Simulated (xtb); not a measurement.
xtb input:

```bash
xtb mol.xyz --gfn 2 --sp --chrg 0 --uhf 2
```
mol.xyz:
```
2

B     -0.00000000    -0.00000000    -0.19866434
H      0.00000000     0.00000000     0.99332168
```

Question: Predict the final energy.

Answer: -1.50847 Eh (GFN2-xTB).
